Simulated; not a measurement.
Ionisation ladder of dubnium, from Db to Db13+. Each ion is in the ground configuration listed by NIST, and IE = E(next ion) - E(this ion). Calculated with a radial shooting solver on a logarithmic mesh with Libxc functionals: Dirac Kohn-Sham, BLYP, spin-unpolarised, spherical densities, finite nucleus; open shells fill j = l - 1/2 first; Fermi nuclear charge, rms radius 5.96 fm (estimated from 0.836 A^(1/3) + 0.57 fm).

species      configuration  E (hartree)  IE, Delta-SCF (eV)  -e(HOMO) (eV)   HOMO  <r> HOMO (bohr)  IE, NIST (eV)    kind  error (eV)
Db       [Rn] 5f14 6d3 7s2  -39720.8335               6.937          3.092  6d3/2             2.48            6.8  theory      +0.137
Db+      [Rn] 5f14 6d2 7s2  -39720.5785              16.748         11.077  6d3/2             2.22             14  theory      +2.748
Db2+     [Rn] 5f14 6d2 7s1  -39719.9631              24.402         19.200  6d3/2             2.11             23  theory      +1.302
Db3+         [Rn] 5f14 6d2  -39719.0663              33.442         28.003  6d3/2             2.03             33  theory      +0.442
Db4+         [Rn] 5f14 6d1  -39717.8373              44.877         39.026  6d3/2             1.92             43  theory      +1.877
Db5+             [Rn] 5f14  -39716.1881              84.469         74.391  5f7/2            0.902             86  theory      -1.531
Db6+             [Rn] 5f13  -39713.0840              105.33         94.728  5f7/2            0.880             99  theory        +6.4
Db7+             [Rn] 5f12  -39709.2131              127.18         116.10  5f7/2            0.860            126  theory        +1.2
Db8+             [Rn] 5f11  -39704.5392              149.95         135.84  6p3/2             1.33            145  theory        +4.8
Db9+             [Rn] 5f10  -39699.0287              173.57         154.64  6p3/2             1.30            172  theory        +1.6
Db10+             [Rn] 5f9  -39692.6502              197.99         174.02  6p3/2             1.27            196  theory        +2.0
Db11+             [Rn] 5f8  -39685.3743              223.17         193.96  6p3/2             1.24            221  theory        +2.3
Db12+             [Rn] 5f7  -39677.1730              249.08         214.43  6p3/2             1.22            254  theory        -4.9
Db13+             [Rn] 5f6  -39668.0196              280.39         235.42  6p3/2             1.20            274  theory        +6.4

Reference values: NIST Atomic Spectra Database (exp. = measured, semi-emp. = semi-empirical, theory = theoretical value adopted there). Errors are taken from the NIST values before rounding. The ionisation energy per charge of the ion left behind rises most, in proportion, at Db5+ ([Rn] 5f14), from 8.975 to 14.078 eV. Spin polarisation and multiplet splitting are left out, so open shells lie too high by an amount that depends on their filling.

Beside tabulated values, note that spin-unpolarised runs miss the spin-polarisation part of the exchange energy of open shells.

Cost: 15 timed runs behind this needed 0.17 to 0.21 s of wall time each (median 0.19 s), on one thread (processor not recorded).
